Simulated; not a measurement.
Trend from K4+ to Fr4+: ionisation energy by Delta-SCF between NIST ground configurations, and size. Calculated with a radial shooting solver on a logarithmic mesh with Libxc functionals: Dirac Kohn-Sham, PBEsol, spin-unpolarised, spherical densities, finite nucleus; open shells are shared between the two j in proportion to 2j + 1; Fermi nuclear charge, rms radius of each element as measured or else 0.836 A^(1/3) + 0.57 fm.

\begin{tabular}{lrrrrrr}
species & configuration & configuration of the ion & IE (eV) & NIST (eV) & kind & r at 0.001 e/bohr^3 (bohr) \\ \hline
K4+ & [Ne] 3s2 3p3 & [Ne] 3s2 3p2 & 80.111 & 82.7 & semi-emp. & 2.72 \\
Rb4+ & [Ar] 3d10 4s2 4p3 & [Ar] 3d10 4s2 4p2 & 67.755 & 68.4 & theory & 3.03 \\
Cs4+ & [Kr] 4d10 5s2 5p3 & [Kr] 4d10 5s2 5p2 & 56.907 & 56 & theory & 3.41 \\
Fr4+ & [Hg] 6p3 & [Hg] 6p2 & 53.277 & 50 & theory & 3.56 \\
\end{tabular}

Reference values: NIST Atomic Spectra Database (exp. = measured, semi-emp. = semi-empirical, theory = theoretical value adopted there). Spin polarisation and multiplet splitting are left out, so open shells lie too high by an amount that depends on their filling. Sharing an open shell by 2j + 1 raises it above the true ground level by a part of the spin-orbit splitting, which enters the differences from NIST.

Beside tabulated values, note that spin-unpolarised runs miss the spin-polarisation part of the exchange energy of open shells.

Cost: 8 timed runs behind this took 0.05 to 0.15 s of wall time each (median 0.1 s), on one thread (processor not recorded).
